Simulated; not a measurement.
Reactions of CH$_{7}$BGe (`[BH2][GeH2][CH3]`).

Computed with an electronic-structure code on PBE0-D4/def2-TZVP structures; ΔE is electronic, products minus reactants. CCSD(T)/CBS adds triple-zeta CCSD(T) − MP2 to the extrapolated MP2 energy (def2 sets, frozen cores). This one scheme is used for every species. DFT in def2-TZVPP. B3LYP here is the variant with VWN-RPA as its local correlation; programs differ in this. def2 core potentials past Kr. For Ge, Se, Te outer-core shells are correlated without core-valence functions, which leaves a few kJ/mol of doubt a bond. Scalar relativity is left out up to krypton. Each species was taken in one conformer, which may not be the lowest.

```tsv
reaction	B3LYP-D4 (kJ/mol)	r2SCAN-D4 (kJ/mol)
`[BH2][GeH2][CH3]` + `N=C(CN)CF` → `[BH2][GeH]([CH3])[NH2]` + `CC(=N)CF`	-75	-76
`[BH2][GeH2][CH3]` + `N[SiH2][TeH]` → `B[Te][SiH2]N` + `[CH3][GeH3]`	-88	-93
`[BH2][GeH2][CH3]` + `C[SiH](N)[AlH2]` → `[CH3][GeH2][BH][AlH2]` + `C[SiH2]N`	3	0
`[BH2][GeH2][CH3]` + `CCC(C)S` → `C[BH][GeH2][CH3]` + `CC(C)S`	-55	-59
`[BH2][GeH2][CH3]` + `ClB1C=C1` → `BB1C=C1` + `[CH3][GeH2][Cl]`	-40	-41
`[BH2][GeH2][CH3]` + `C=CCN[SiH3]` → `BN([SiH3])CC=C` + `[CH3][GeH3]`	-165	-163
`[BH2][GeH2][CH3]` + `[AlH2][O]P` → `[BH2][GeH2][PH2]` + `C[O][AlH2]`	44	41
`[BH2][GeH2][CH3]` + `C[CH2][AlH][O][SiH3]` → `[BH2][AlH][O][SiH3]` + `C[CH2][GeH2][CH3]`	28	31
`[BH2][GeH2][CH3]` + `[SiH3]CC=[Se]` → `[CH3][GeH2][CH]=[Se]` + `BC[SiH3]`	-42	-42
`[BH2][GeH2][CH3]` + `ClCCCl` → `[CH3][GeH2][Cl]` + `BCCCl`	-160	-161
```

Problem. Give the CCSD(T)/CBS values in the same order. (Best estimate.)

Solution. Computed: -78, -89, 1, -51, -32, -161, 50, 25, -46, -155 kJ/mol.

Largest T1 diagnostic: 0.016, for `[SiH3]CC=[Se]`.

Wall times of runs on species here (6 to 16 atoms): PBE0-D4/def2-TZVPP single point (29 runs), 0.9 to 4.4 s each; r2SCAN-D4/def2-TZVPP single point (29 runs), 1.6 to 7 s each; PBE0-D4/def2-TZVP relaxation (29 runs), 7 s to 1.8 min each; PBE0-D4/def2-TZVP vibrational analysis (22 runs), 21 s to 4.3 min each. They ran on 2 to 4 threads of various AMD EPYC, Arm Neoverse and Intel Xeon processors (where recorded). Some hosts were shared, and the program was a development build.
